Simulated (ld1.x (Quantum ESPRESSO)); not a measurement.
The numbers below are computed, except where a source is named.
# Hardness and transferability of assorted potentials

Generated with ld1.x 7.5 (TM, RRKJ, ultrasoft, PAW), atompaw 4.2 or ONCVPSP 4.0.1. The cutoff is in Ry: for ld1.x and atompaw files where the sum of valence levels is converged to 10 mRy in a Bessel basis, for ONCV files where the hardest occupied wave has 1 mHa per electron of residual kinetic energy. The error is the largest all-electron minus pseudo excitation energy over each file’s own test configurations (ionisations up to +4, promotions, holes and added fractions of an electron), all of which were solved. The labels leave out finer settings (local radius, basis sizes, second energies), which also bear on the numbers. Spin-polarised tests are not counted. The rows are a selection from randomly drawn settings: files with unsolved tests, undetermined cutoffs or missed reference levels are left out.

```csv
element,potential,cutoff (Ry),largest error (meV),bound ghosts
Be,"TM, BLYP, non-relativistic, rc 1.25/3.45/3.20 (spd), local s, core correction yes, reference 2s2 2p0",35,-92,none
Be,"TM, LDA (PZ), non-relativistic, rc 1.50/3.85/3.80 (spd), local d, core correction no, reference 2s2 2p0",10,-97,none
Ru,"TM semilocal, LDA (PZ), scalar-relativistic, rc 3.18/4.42/2.18 (spd), local s, core correction yes, reference 4d7 5s1 5p0",40,-1116,none
Pu,"ultrasoft, PBEsol, scalar-relativistic, rc 2.05/2.55/2.95/1.25 (spdf), local smoothed, core correction yes, reference 5f6 6s2 6p6 6d0 7s2 7p0",90,-191,none
```

**Question.** Fill in the row for Ge: PAW, BP86, scalar-relativistic, rc 1.95/2.55 (sp), local smoothed, core correction yes, reference 4s2 4p2.

**Answer.** cutoff 8 Ry, largest error -337 meV, bound ghosts: none.

**Question.** Fill in the row for S: TM, LDA (PZ), scalar-relativistic, rc 1.50/1.65/1.75 (spd), local p, core correction no, reference 3s2 3p2.

**Answer.** cutoff 40 Ry, largest error +192 meV, bound ghosts: none.

**Question.** Fill in the row for C: ultrasoft, PBE, scalar-relativistic, rc 1.35/1.95/1.55 (spd), local d, core correction yes, reference 2s2 2p2.

**Answer.** cutoff 15 Ry, largest error +293 meV, bound ghosts: none.

Run times: 7 timed runs behind this took 0.56 to 3.6 s of wall time each (median 1.2 s), on one thread (processor not recorded).
